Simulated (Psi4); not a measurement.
The Psi4 input:
```
memory 2 GB

molecule mol {
0 2
  C     1.061916    0.269093   -0.161828
  N     0.073854    1.126220    0.120018
  C    -1.020402    0.363965    0.229291
  N    -0.698548   -0.895085    0.021340
  N     0.577341   -0.953216   -0.218308
  H     2.084944    0.534995   -0.316939
  H    -2.002565    0.721226    0.450811
}

set basis sto-3g
set reference uhf

energy('scs-mp2')
print_variables()
```

Problem. What total energy does SCS-MP2/STO-3G (Psi4) give?

Solution. -237.3094 Eh

Problem. Predict the number of basis functions from SCS-MP2/STO-3G.

Solution. 27

Problem. Give the plain MP2 correlation energy (without spin-component scaling) that the same run prints.

Solution. -0.2518 Eh

Problem. Give the SCF-reference <S^2> at the level SCS-MP2/STO-3G.

Solution. 0.958

These values belong to the state on which the SCF converged, which isn't shown to be the lowest.
